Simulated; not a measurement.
`F[SiH2]N[SiH2]Cl` + `CNP` → `F[SiH2]NP` + `CN[SiH2]Cl`  (redistribution)

Program: an electronic-structure code. Geometries: PBE0-D4/def2-TZVP. ΔE: electronic, gas phase. CCSD(T)/CBS adds triple-zeta CCSD(T) − MP2 to the extrapolated MP2 energy (def2 sets, frozen cores). DFT in def2-TZVPP. One conformer a species, not always the lowest.

```tsv
level	ΔE (eV)
PBE0-D4	-0.01
ωB97X-V	-0.01
PBE	-0.02
SCS-MP2/def2-TZVPP	-0.01
```

Problem. What does CCSD(T)/CBS give? (Estimate.)

Solution. The program gave: -0.01 eV. The listed levels differ from it by 0.00, 0.00, -0.01, 0.00 eV.

Largest T1 diagnostic among the species: 0.012.

Leaving LDA and LC-ωPBE aside and taking each functional with its dispersion term where it has one, the values, not all of them listed here, spread over 0.03 eV, from BLYP-D4 to PBE-QIDH.

CCSD(T)/CBS has its own doubt, a few kJ/mol and more with outer-core shells, so smaller differences from it don't rank the levels.

Wall times of runs on species here: PBE0-D4/def2-TZVP vibrational analysis (4 runs), 58 s to 2.5 min each. They ran on 2 to 4 threads of Arm Neoverse V1 or Intel Xeon Platinum 8488C (where recorded). Some shared hosts; development build.
